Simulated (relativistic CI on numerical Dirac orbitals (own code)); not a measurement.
Line list: Electric-dipole lines, Ds59+

Method of calculation: Dirac-Coulomb-Breit CI, separate exchange-only KLI orbitals for each configuration, a model potential for QED, unscaled Slater integrals (own radial code, finite nucleus).

Configurations in the expansion (outside the closed core [Ar] 3d10 4p6 4d10): 4s2 4f5, 4s2 4f4 5s, 4s2 4f3 5s2, 4s2 4f4 5p, 4s 4f6, 4s2 4f3 5s 5p, 4s2 4f3 5p2, 4s2 4f4 6s. Levels of other configurations are missing.

| λ vac (nm) | Lower | Upper | A (s⁻¹) | E lower (Ry) | E upper (Ry) |
| --- | --- | --- | --- | --- | --- |
| 1.9693 | 4s2 4f5 4G°_7/2 [2] | 4s2 4f4 5s 2H_9/2 [200] | 2.21e+06 | 2.4576 | 48.7313 |
| 1.9749 | 4s2 4f5 4G°_7/2 [2] | 4s2 4f4 5s 4H_7/2 [199] | 6.74e+06 | 2.4576 | 48.6006 |
| 1.9938 | 4s2 4f5 2H°_9/2 [7] | 4s2 4f4 5s 2H_9/2 [200] | 8.30e+06 | 3.0271 | 48.7313 |
| 1.9991 | 4s2 4f5 2I°_11/2 [8] | 4s2 4f4 5s 2H_9/2 [200] | 2.25e+07 | 3.1485 | 48.7313 |
| 1.9996 | 4s2 4f5 2H°_9/2 [7] | 4s2 4f4 5s 4H_7/2 [199] | 6.34e+06 | 3.0271 | 48.6006 |
| 2.0364 | 4s2 4f5 2H°_11/2 [13] | 4s2 4f4 5s 2H_9/2 [200] | 7.78e+06 | 3.9818 | 48.7313 |
| 2.0365 | 4s2 4f5 2D°_5/2 [12] | 4s2 4f4 5s 4H_7/2 [199] | 1.91e+05 | 3.8546 | 48.6006 |
| 2.1009 | 4s2 4f5 6H°_9/2 [16] | 4s2 4f4 5s 4H_7/2 [199] | 2.32e+05 | 5.2265 | 48.6006 |
| 2.1074 | 4s2 4f5 6F°_5/2 [17] | 4s2 4f4 5s 4H_7/2 [199] | 8.23e+05 | 5.3593 | 48.6006 |
| 2.1075 | 4s2 4f5 6H°_11/2 [21] | 4s2 4f4 5s 2H_9/2 [200] | 6.33e+05 | 5.4919 | 48.7313 |
| 2.1232 | 4s2 4f5 4G°_7/2 [26] | 4s2 4f4 5s 2H_9/2 [200] | 3.57e+06 | 5.8122 | 48.7313 |
| 2.1252 | 4s2 4f5 4I°_9/2 [27] | 4s2 4f4 5s 2H_9/2 [200] | 5.39e+05 | 5.8523 | 48.7313 |
| 2.1297 | 4s2 4f5 4G°_7/2 [26] | 4s2 4f4 5s 4H_7/2 [199] | 8.28e+06 | 5.8122 | 48.6006 |
| 2.1309 | 4s2 4f5 4H°_9/2 [32] | 4s2 4f4 5s 2H_9/2 [200] | 9.34e+06 | 5.9661 | 48.7313 |
| 2.1330 | 4s2 4f5 2H°_11/2 [35] | 4s2 4f4 5s 2H_9/2 [200] | 1.11e+07 | 6.0097 | 48.7313 |
| 2.1374 | 4s2 4f5 4H°_9/2 [32] | 4s2 4f4 5s 4H_7/2 [199] | 4.16e+06 | 5.9661 | 48.6006 |
| 2.1430 | 4s2 4f5 6F°_11/2 [38] | 4s2 4f4 5s 2H_9/2 [200] | 9.21e+05 | 6.2078 | 48.7313 |
| 2.1525 | 4s2 4f5 4G°_5/2 [39] | 4s2 4f4 5s 4H_7/2 [199] | 4.26e+06 | 6.2645 | 48.6006 |
| 2.1572 | 4s2 4f5 2H°_11/2 [43] | 4s2 4f4 5s 2H_9/2 [200] | 1.44e+07 | 6.4889 | 48.7313 |
| 2.1637 | 4s2 4f5 4G°_5/2 [42] | 4s2 4f4 5s 4H_7/2 [199] | 3.65e+06 | 6.4851 | 48.6006 |
| 2.1654 | 4s2 4f5 2H°_11/2 [46] | 4s2 4f4 5s 2H_9/2 [200] | 8.07e+06 | 6.6484 | 48.7313 |
| 2.1755 | 4s2 4f5 2F°_7/2 [49] | 4s2 4f4 5s 4H_7/2 [199] | 1.64e+06 | 6.7126 | 48.6006 |
| 2.1757 | 4s2 4f5 2D°_5/2 [50] | 4s2 4f4 5s 4H_7/2 [199] | 4.02e+05 | 6.7166 | 48.6006 |
| 2.1997 | 4s2 4f5 4I°_9/2 [53] | 4s2 4f4 5s 4H_7/2 [199] | 1.20e+06 | 7.1732 | 48.6006 |
| 2.2076 | 4s2 4f5 2H°_11/2 [57] | 4s2 4f4 5s 2H_9/2 [200] | 4.37e+06 | 7.4526 | 48.7313 |
| 2.2290 | 4s2 4f5 2H°_11/2 [61] | 4s2 4f4 5s 2H_9/2 [200] | 8.15e+05 | 7.8488 | 48.7313 |
| 2.2386 | 4s2 4f5 4D°_5/2 [63] | 4s2 4f4 5s 4H_7/2 [199] | 3.33e+05 | 7.8928 | 48.6006 |
| 2.2455 | 4s2 4f5 4F°_5/2 [65] | 4s2 4f4 5s 4H_7/2 [199] | 1.56e+06 | 8.0195 | 48.6006 |
| 2.3161 | 4s2 4f5 2H°_11/2 [104] | 4s2 4f4 5s 2H_9/2 [200] | 4.57e+05 | 9.3865 | 48.7313 |
| 2.3292 | 4s2 4f5 4G°_9/2 [110] | 4s2 4f4 5s 2H_9/2 [200] | 4.40e+05 | 9.6075 | 48.7313 |

Terms are leading LS components. Brackets give the number of a level in order of energy, since labels repeat. The list gives strong lines, with weight on those to low levels, without lines whose two gauges differ by over a factor of 2.5, among the lowest 200 of 2907 levels, so that lines to higher ones, which can be the strongest, are missing. Levels whose partners in the same complex of configurations lie outside the list can be far off, and so can their lines. Rates are taken at the computed energies, electric ones in the length gauge.

At this charge energies of transitions that change n are usually good to better than 1 %, and those within a shell (Δn = 0) to a few per cent.

LS names give the leading component of a level, which can be under half, so a name can repeat, a term be missing and a line seem to break the LS rules.

Cost: the calculation behind this needed 2.1 s (wall time) on one thread (processor not recorded).
